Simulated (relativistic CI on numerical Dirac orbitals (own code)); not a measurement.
**Line list: Electric-dipole lines, Fl109+**

Computed by Dirac-Coulomb-Breit CI, orbitals from a KLI potential per configuration, a model potential for QED, unscaled Slater integrals (own radial code, finite nucleus).

Configuration list (outside the closed core 1s2): 2s²2p, 2s2p², 2p³, 2s²3s, 2s²3p, 2s²3d, 2p²3s, 2s2p3s, 2p²3p, 2p²3d, 2s²4s, 2s2p3p, 2s²4p, 2s²4d, 2s²4f, 2s2p3d. Levels of other configurations are missing.

```tsv
λ vac (Å)	Lower	Upper	A (s⁻¹)	log gf	S velocity/length
0.3375	2s²2p ²P°1/2 [1]	2s²3d ²D3/2 [26]	1.08e+16	-0.13	0.99
0.3391	2s2p² ⁴P1/2 [2]	2s2p3d ⁴D°1/2 [34]	1.38e+16	-0.32	0.99
0.3392	2s2p² ⁴P1/2 [2]	2s2p3d ²P°3/2 [33]	1.22e+16	-0.07	0.98
0.3728	2s²2p ²P°3/2 [3]	2s2p3p ²D5/2 [53]	4.35e+15	-0.26	0.99
0.3737	2s²2p ²P°1/2 [1]	2s2p3p ⁴D3/2 [21]	4.45e+15	-0.43	0.99
0.3764	2s²2p ²P°3/2 [3]	2s²4d ²D5/2 [48]	3.08e+15	-0.41	0.99
0.4997	2s²2p ²P°3/2 [3]	2s²3d ²D5/2 [35]	9.43e+15	0.33	1.00
0.5003	2s2p² ⁴P3/2 [4]	2s2p3d ⁴P°5/2 [38]	8.40e+15	0.28	1.00
0.5004	2s2p² ²D5/2 [5]	2s2p3d ²F°7/2 [39]	9.39e+15	0.45	1.00
0.5031	2p³ ²P°3/2 [8]	2p²3d ²D5/2 [42]	9.33e+15	0.33	1.00
0.5033	2s2p² ²P1/2 [7]	2s2p3d ²P°3/2 [41]	7.06e+15	0.03	1.00
0.5033	2s2p² ²D3/2 [6]	2s2p3d ²F°5/2 [40]	7.43e+15	0.23	1.00
0.6180	2s2p² ²D5/2 [5]	2s2p3s ⁴P°3/2 [18]	1.93e+15	-0.35	1.00
0.9348	2s2p² ⁴P3/2 [4]	2p³ ⁴S°3/2 [12]	1.16e+15	-0.22	1.01
0.9364	2s2p² ²D5/2 [5]	2p³ ²D°5/2 [13]	1.12e+15	-0.05	1.01
0.9365	2s²2p ²P°3/2 [3]	2s2p² ²P3/2 [11]	2.37e+15	0.10	1.01
0.9409	2s²2p ²P°1/2 [1]	2s2p² ²P1/2 [7]	1.60e+15	-0.37	1.01
0.9414	2s²2p ²P°1/2 [1]	2s2p² ²D3/2 [6]	1.56e+15	-0.08	1.02
0.9415	2s2p² ⁴P1/2 [2]	2p³ ²P°3/2 [8]	1.16e+15	-0.21	1.02
0.9431	2s2p² ²P3/2 [11]	2p³ ²P°3/2 [43]	2.37e+15	0.10	1.00
0.9479	2s2p² ²D3/2 [6]	2p³ ²D°5/2 [13]	1.19e+15	-0.02	1.02
0.9491	2s2p² ²P1/2 [7]	2p³ ⁴S°3/2 [12]	9.64e+14	-0.28	1.02
1.3835	2s²3p ²P°3/2 [25]	2s²4d ²D5/2 [48]	9.82e+14	0.23	0.99
1.3942	2s²3d ²D3/2 [26]	2s²4f ²F°5/2 [49]	1.99e+15	0.54	0.99
1.4961	2s²3d ²D5/2 [35]	2s²4f ²F°7/2 [50]	1.97e+15	0.72	0.99
3.1843	2s²3s ²S1/2 [15]	2s²3p ²P°3/2 [25]	1.93e+14	0.07	1.01
3.1846	2s2p3s ⁴P°3/2 [18]	2s2p3p ²D5/2 [28]	1.93e+14	0.25	1.02
3.1867	2s2p3s ⁴P°1/2 [17]	2s2p3p ⁴P3/2 [27]	1.70e+14	0.01	1.02
3.2116	2p²3s ⁴P1/2 [23]	2p²3p ²P°3/2 [36]	1.84e+14	0.06	1.02
3.2127	2s2p3p ⁴D3/2 [21]	2s2p3d ²F°5/2 [32]	1.37e+14	0.11	1.04
```

Terms are leading LS components. Brackets give the number of a level in order of energy, since labels repeat. The list gives strong lines, with weight on those to low levels, among the lowest 66 of 132 levels, so that lines to higher ones, which can be the strongest, are missing. Levels whose partners in the same complex of configurations lie outside the list can be far off, and so can their lines. Rates are taken at the computed energies, electric ones in the length gauge. A velocity-to-length ratio far from 1 marks an uncertain rate.

At this charge energies of transitions that change n are usually good to better than 1 %, and those within a shell (Δn = 0) to a few per cent.

**Question.** From the table, what is the radiative lifetime of 2s²4d ²D5/2?

**Answer.** The listed rates from this level add up to about 4.06e+15 s⁻¹, 98 % of its decay; with all channels τ = 2.42e-16 s.

LS names give the leading component of a level, which can be under half, so a name can repeat, a term be missing and a line seem to break the LS rules.

The run behind this took 0.41 s on one thread (processor not recorded).
